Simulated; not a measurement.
The multiplicity was assumed; other spin states weren't computed. The geometry has D3h symmetry (within 0.05 Å) and had no frequency check at the DFT level, so a distortion to lower symmetry isn't ruled out.

Species: C6H12Ni with the pieces (SMILES) C=C (charge 0, multiplicity 1).

Computed with r2SCAN-D4/def2-SVP. No frequencies were computed at this level.

Input:
```yaml
crystal:
  periodic: [false, false, false]
  atoms:
    - { symbol: Ni, position_ang: [0.00079, -0.000446, -0.000156] }
    - { symbol: C, position_ang: [1.997209, 0.683456, -0.007251] }
    - { symbol: C, position_ang: [1.996905, -0.685027, -0.005049] }
    - { symbol: H, position_ang: [2.188076, 1.23033, 0.911522] }
    - { symbol: H, position_ang: [2.181865, 1.227353, -0.929055] }
    - { symbol: H, position_ang: [2.187198, -1.229044, 0.915542] }
    - { symbol: H, position_ang: [2.181704, -1.231985, -0.925007] }
    - { symbol: C, position_ang: [-1.590819, 1.388703, 0.006454] }
    - { symbol: C, position_ang: [-0.405688, 2.072558, 0.001395] }
    - { symbol: H, position_ang: [-2.152723, 1.277827, 0.929225] }
    - { symbol: H, position_ang: [-2.160679, 1.278104, -0.911454] }
    - { symbol: H, position_ang: [-0.022745, 2.507114, 0.920128] }
    - { symbol: H, position_ang: [-0.030399, 2.507096, -0.920481] }
    - { symbol: C, position_ang: [-0.407025, -2.072092, 0.001828] }
    - { symbol: C, position_ang: [-1.591631, -1.387115, 0.002644] }
    - { symbol: H, position_ang: [-0.027498, -2.506493, 0.922062] }
    - { symbol: H, position_ang: [-0.029579, -2.507973, -0.918549] }
    - { symbol: H, position_ang: [-2.156818, -1.275794, 0.923354] }
    - { symbol: H, position_ang: [-2.158342, -1.276573, -0.917252] }
basis:
  gaussian: { orbitals: def2-svp }
hamiltonian:
  xc: r2scan
  dispersion: d4
relax:
  max_steps: 150
```

Output:

```
Functional definition: r2SCAN
2036 factors; their error is unknown
mean field evaluation 1: about -47431.1170 eV, gradient 7.8e1 eV
mean field evaluation 2: about -47328.3775 eV, gradient 2.8e2 eV
mean field evaluation 4: about -47445.5419 eV, gradient 3.3e1 eV
mean field evaluation 8: about -47446.8056 eV, gradient 9.2e-1 eV
mean field evaluation 16: about -47446.7193 eV, gradient 8.7e-3 eV
mean field -47446.71925798 eV, -1743.6347721892 hartree, gradient 2.0e-5 eV, S^2 0.000000; 0 other end points of the search recorded, 0 dependent functions left out
reference -47446.71928002 eV, -1743.6347729992 hartree; 38, 38 occupied and 137, 137 virtual orbitals, 2036 factors
relax step   1: F+E_penalty+E_count = -47446.84154538 eV  Δ(F+E_penalty+E_count) = +0.000e0 eV  max|allowed force component| = 8.167e-1 eV/Å  Δτ_max = 0.0000 Å  (35 SCF iters, accepted)
these checks for a lower state are left out or cut short: starts, cluster_reference, orbital_swaps, neighbouring_geometries, increment
2036 factors; their error is unknown
mean field -47446.88995076 eV, -1743.6410450335 hartree, gradient 2.0e-5 eV, S^2 0.000000; 0 other end points of the search recorded, 0 dependent functions left out
reference -47446.88997295 eV, -1743.6410458486 hartree; 38, 38 occupied and 137, 137 virtual orbitals, 2036 factors
relax step   2: F+E_penalty+E_count = -47447.01361982 eV  Δ(F+E_penalty+E_count) = -1.721e-1 eV  max|allowed force component| = 4.489e-1 eV/Å  Δτ_max = 0.0720 Å  (32 SCF iters, accepted)
these checks for a lower state are left out or cut short: starts, cluster_reference, orbital_swaps, neighbouring_geometries, increment
2036 factors; their error is unknown
mean field evaluation 32: about -47446.9909 eV, gradient 4.6e0 eV
mean field -47446.95291635 eV, -1743.6433589761 hartree, gradient 1.9e-5 eV, S^2 0.000000; 0 other end points of the search recorded, 0 dependent functions left out
reference -47446.95293827 eV, -1743.6433597815 hartree; 38, 38 occupied and 137, 137 virtual orbitals, 2036 factors
relax step   3: F+E_penalty+E_count = -47447.07727707 eV  Δ(F+E_penalty+E_count) = -6.366e-2 eV  max|allowed force component| = 9.490e-2 eV/Å  Δτ_max = 0.0421 Å  (32 SCF iters, accepted)
these checks for a lower state are left out or cut short: starts, cluster_reference, orbital_swaps, neighbouring_geometries, increment
2036 factors; their error is unknown
mean field -47446.95696104 eV, -1743.6435076155 hartree, gradient 1.5e-5 eV, S^2 0.000000; 0 other end points of the search recorded, 0 dependent functions left out
reference -47446.95698288 eV, -1743.6435084183 hartree; 38, 38 occupied and 137, 137 virtual orbitals, 2036 factors
relax step   4: F+E_penalty+E_count = -47447.08136889 eV  Δ(F+E_penalty+E_count) = -4.092e-3 eV  max|allowed force component| = 2.911e-2 eV/Å  Δτ_max = 0.0072 Å  (34 SCF iters, accepted)
these checks for a lower state are left out or cut short: starts, cluster_reference, orbital_swaps, neighbouring_geometries, increment
2036 factors; their error is unknown
mean field -47446.95700887 eV, -1743.6435093734 hartree, gradient 2.5e-5 eV, S^2 0.000000; 0 other end points of the search recorded, 0 dependent functions left out
reference -47446.95703071 eV, -1743.6435101762 hartree; 38, 38 occupied and 137, 137 virtual orbitals, 2036 factors
relax step   5: F+E_penalty+E_count = -47447.08142971 eV  Δ(F+E_penalty+E_count) = -6.082e-5 eV  max|allowed force component| = 1.601e-3 eV/Å  Δτ_max = 0.0009 Å  (25 SCF iters, accepted)
2036 factors; their error is unknown
mean field evaluation 64: about -47447.0544 eV, gradient 8.5e-2 eV
mean field -47446.95700887 eV, -1743.6435093734 hartree, gradient 2.5e-5 eV, S^2 0.000000; 1 other end points of the search recorded, 0 dependent functions left out
reference -47446.95703071 eV, -1743.6435101762 hartree; 38, 38 occupied and 137, 137 virtual orbitals, 2036 factors
Total energy: -47447.08145155 eV, -1743.6480825576 hartree
Atom 0 at     0.000027    -0.000015    -0.000005 Å, force    -0.000340     0.000179    -0.000015 eV/Å
Atom 1 at     1.899572     0.696701    -0.006393 Å, force    -0.000347    -0.001522     0.000039 eV/Å
Atom 2 at     1.899057    -0.698120    -0.005044 Å, force    -0.000324     0.001490    -0.000005 eV/Å
Atom 3 at     2.117851     1.248808     0.914802 Å, force     0.000310     0.000347     0.000683 eV/Å
Atom 4 at     2.111985     1.247009    -0.930048 Å, force     0.000405     0.000344    -0.000551 eV/Å
Atom 5 at     2.116680    -1.248603     0.917292 Å, force     0.000395    -0.000343     0.000577 eV/Å
Atom 6 at     2.111321    -1.250370    -0.927557 Å, force     0.000309    -0.000360    -0.000697 eV/Å
Atom 7 at    -1.553134     1.296706     0.005346 Å, force     0.001531     0.000330    -0.000016 eV/Å
Atom 8 at    -0.344942     1.993670     0.000923 Å, force    -0.001046    -0.001106    -0.000040 eV/Å
Atom 9 at    -2.134744     1.207606     0.929944 Å, force    -0.000561     0.000092     0.000525 eV/Å
Atom 10 at    -2.141623     1.207646    -0.914881 Å, force    -0.000500     0.000030    -0.000659 eV/Å
Atom 11 at     0.028350     2.455615     0.921970 Å, force     0.000204     0.000501     0.000615 eV/Å
Atom 12 at     0.021752     2.455430    -0.922871 Å, force     0.000180     0.000503    -0.000587 eV/Å
Atom 13 at    -0.346442    -1.993418     0.001560 Å, force    -0.001103     0.001101     0.000057 eV/Å
Atom 14 at    -1.554119    -1.295542     0.003575 Å, force     0.001601    -0.000391     0.000023 eV/Å
Atom 15 at     0.025027    -2.455091     0.923493 Å, force     0.000130    -0.000513     0.000553 eV/Å
Atom 16 at     0.021397    -2.456009    -0.921351 Å, force     0.000153    -0.000474    -0.000669 eV/Å
Atom 17 at    -2.137486    -1.205787     0.926988 Å, force    -0.000453    -0.000076     0.000668 eV/Å
Atom 18 at    -2.140729    -1.206237    -0.917843 Å, force    -0.000544    -0.000131    -0.000499 eV/Å
Dipole moment:    -0.000042     0.000020     0.000000 e Å
```

Cost: about 70 core-seconds (a rough figure).
